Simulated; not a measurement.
Consider the substitution at a C–B bond: `B[CH](F)[GeH3]` + `C=N` → `C=N[CH](F)[GeH3]` + BH₃.

Gas-phase electronic energies from the program, PBE0-D4/def2-TZVP geometries. CCSD(T)/CBS adds triple-zeta CCSD(T) − MP2 to the extrapolated MP2 energy (def2 sets, frozen cores). This one scheme is used for every species. DFT in def2-TZVPP. For Ge outer-core shells are correlated without core-valence functions, which leaves a few kJ/mol of doubt a bond. Scalar relativity is left out up to krypton. One conformer a species, not always the lowest.

`B[CH](F)[GeH3]`:

Cartesian coordinates in Å:
```
B 0.928 -1.079 0.113
C 0.236 -0.249 -0.936
F 0.970 0.637 -1.695
Ge -0.786 0.820 0.498
H 2.042 -0.835 0.464
H 0.268 -1.909 0.670
H -0.572 -0.665 -1.542
H -0.880 2.225 -0.105
H -2.166 0.183 0.695
H -0.039 0.874 1.839
```

`C=N`:

Cartesian coordinates in Å:
```
C 0.289 0.231 0.124
N -0.865 0.033 -0.343
H 1.007 -0.557 0.378
H 0.618 1.258 0.295
H -1.048 -0.965 -0.454
```

`C=N[CH](F)[GeH3]`:

Z-matrix (Å, degrees):
```
C
N 1 1.416
Ge 1 1.997 2 109.7
F 1 1.382 2 109.0 3 117.9
H 1 1.100 2 113.1 3 -123.6
C 2 1.261 1 119.2 3 90.9
H 3 1.532 1 108.9 2 54.2
H 3 1.538 1 107.3 2 -65.4
H 3 1.535 1 108.8 2 175.3
H 6 1.088 2 119.0 1 -177.6
H 6 1.098 2 123.7 1 2.3
```

BH₃:

Cartesian coordinates in Å:
```
B 0.000 0.000 0.000
H -0.369 1.135 -0.002
H -0.331 -0.733 0.881
H 0.700 -0.401 -0.879
```

```json
{"level": "PBE", "ΔE (kJ/mol)": "74.4"}
{"level": "SCS-MP2/def2-TZVPP", "ΔE (kJ/mol)": "55.2"}
{"level": "CCSD/def2-TZVPP", "ΔE (kJ/mol)": "59.7"}
{"level": "MP2/def2-QZVPP", "ΔE (kJ/mol)": "60.5"}
```

Problem. What does CCSD(T)/CBS give? (An estimate is asked.)

Solution. Computed: +62.6 kJ/mol. The listed levels differ from it by 11.8, -7.4, -2.9, -2.1 kJ/mol.

Largest T1 diagnostic among the species: 0.012.

In def2-TZVPP, CCSD(T) changes the Hartree–Fock value by +18.3 kJ/mol (the triples alone add +1.7 kJ/mol) and MP2 changes it by +16.7 kJ/mol. From PBE to PBE0 (25 % exact exchange), in def2-TZVPP and without D4, ΔE moves by −4.4 kJ/mol.

CCSD(T)/CBS has its own doubt, a few kJ/mol and more with outer-core shells, so smaller differences from it don't rank the levels.

Wall-clock times of runs on species here (4 to 11 atoms): PBE0-D4/def2-TZVPP single point (4 runs), 0.45 to 2.5 s each on 2 to 4 threads; PBE0-D4/def2-TZVP vibrational analysis (2 runs), 3.5 to 11 s each on 2 threads; CCSD(T)/def2-QZVPP single point (2 runs), 4.6 to 21 s each on 2 threads; PBE0-D4/def2-TZVP relaxation (4 runs), 2 to 31 s each on 2 to 4 threads; MP2/def2-QZVPP single point (2 runs), 18 to 20 s each on 4 threads; CCSD(T)/def2-TZVPP single point (4 runs), 0.85 s to 1.9 min each on 2 to 4 threads. They ran on Arm Neoverse V1 or Intel Xeon 6975P-C (where recorded). Some hosts were shared, so the times are rough. The program was a development build.
